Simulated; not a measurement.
Reactions of `[OH][Mg][SH]`.

Calculated with an electronic-structure code (gas phase, PBE0-D4/def2-TZVP geometries, no zero-point term in ΔE). CBS: MP2 limit from def2 TZ/QZ plus the TZ coupled-cluster correction, frozen cores. This one scheme is used for every species, atoms too. DFT in def2-TZVPP. Open shells (•) are unrestricted, without spin–orbit coupling. Spin–orbit coupling would lower the free atoms: a little for O, S. def2 core potentials past Kr. For Br, In, Mg outer-core shells are correlated without core-valence functions, so the limit isn't a true one: a few kJ/mol of doubt a bond, and 10 to 20 or more in all where bonds break to atoms. Scalar relativity is left out up to krypton. One conformer a species, not always the lowest.

```csv
reaction,CCSD(T)/CBS(def2) (eV)
`[OH][Mg][SH]` + H₂O → `[OH][Mg][OH]` + H₂S,?
`[OH][Mg][SH]` + `CO[SiH2][AlH2]` → `C[O][Mg][SH]` + `O[SiH2][AlH2]`,0.06
`[OH][Mg][SH]` + `CSB(C)N` → `C[S][Mg][OH]` + `CB(N)S`,?
`[OH][Mg][SH]` → 2 H• + Mg (atom) + O• + S•,?
`[OH][Mg][SH]` + HCl → `[OH][Mg][Cl]` + H₂S,-0.70
`[OH][Mg][SH]` + CH₃SH → `C[S][Mg][SH]` + H₂O,0.04
`[OH][Mg][SH]` + `CCB(Cl)Br` → `[OH][Mg][Br]` + `CCB(S)Cl`,-0.75
`[OH][Mg][SH]` + `[OH][In]([Cl])[O][SiH3]` → `[OH][Mg][O][SiH3]` + `[OH][In]([SH])[Cl]`,-0.80
`[OH][Mg][SH]` + H–F → `[F][Mg][SH]` + H₂O,-0.59
`[OH][Mg][SH]` + H₂S → `[SH][Mg][SH]` + H₂O,-0.15
```

**Question.** Fill in the missing values. (Best estimate.)

**Answer.** Computed: `[OH][Mg][SH]` + H₂O → `[OH][Mg][OH]` + H₂S: +0.18 eV; `[OH][Mg][SH]` + `CSB(C)N` → `C[S][Mg][OH]` + `CB(N)S`: +0.22 eV; `[OH][Mg][SH]` → 2 H• + Mg (atom) + O• + S•: +15.54 eV.

Largest T1 diagnostic: 0.015, for `[OH][In]([Cl])[O][SiH3]`.

Wall-clock times of runs on species here (2 to 13 atoms): PBE0-D4/def2-TZVPP single point (23 runs), 0.15 to 6.5 s each; PBE0-D4/def2-TZVP vibrational analysis (20 runs), 0.8 s to 4.5 min each. They ran on 2 to 4 threads of various AMD EPYC, Arm Neoverse and Intel Xeon processors (where recorded). Some hosts were shared with other jobs. The program was a development build.
